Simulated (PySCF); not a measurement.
C4H6F2. Atoms are numbered in the order given.

```xyz
12

F      0.0000    -2.1430    -0.4527
C      0.0000    -1.0563     0.3728
C     -1.0766     0.0000     0.1119
C      0.0000     1.0563     0.3728
F      0.0000     2.1430    -0.4527
C      1.0766     0.0000     0.1119
H      0.0000    -1.4198     1.4139
H     -1.9967     0.0000     0.7120
H     -1.3267     0.0000    -0.9597
H      0.0000     1.4198     1.4139
H      1.3267     0.0000    -0.9597
H      1.9967     0.0000     0.7120
```
Charge 0, spin multiplicity 1.

Coordinates come from a PBE0-D3(BJ)/def2-SVP optimisation. The structure was generated by enumeration; whether it is a known compound was not checked.

All values below come from PBE0/def2-TZVP (PySCF).

ESP charges are fitted to the potential on shells at 1.4 to 2.0 van der Waals radii. Atomic charges (e):

```tsv
atom	meta-Löwdin	IAO	Löwdin	Mulliken	ESP fit
F1	-0.31	-0.32	0.12	-0.22	-0.27
C2	0.21	0.19	-0.34	0.07	0.37
C3	-0.26	-0.32	-0.21	-0.16	-0.48
C4	0.21	0.19	-0.34	0.07	0.37
F5	-0.31	-0.32	0.12	-0.22	-0.27
C6	-0.26	-0.32	-0.21	-0.16	-0.48
H7	0.11	0.14	0.13	0.07	0.05
H8	0.12	0.15	0.13	0.12	0.14
H9	0.13	0.17	0.16	0.11	0.20
H10	0.11	0.14	0.13	0.07	0.05
H11	0.13	0.17	0.16	0.11	0.20
H12	0.12	0.15	0.13	0.12	0.14
```

Give the Mayer and Wiberg (Löwdin basis) orders of the bonds. (The exact figures need the calculation; the answer reports its results.)


```
bond    Mayer  Wiberg
------  -----  ------
F1–C2    1.05    1.68
C2–C3    1.00    1.15
C3–C4    1.00    1.15
C4–F5    1.05    1.68
C2–C6    1.00    1.15
C4–C6    1.00    1.15
C2–H7    0.99    0.84
C3–H8    0.95    0.87
C3–H9    0.92    0.83
C4–H10   0.99    0.84
C6–H11   0.92    0.83
C6–H12   0.95    0.87
```
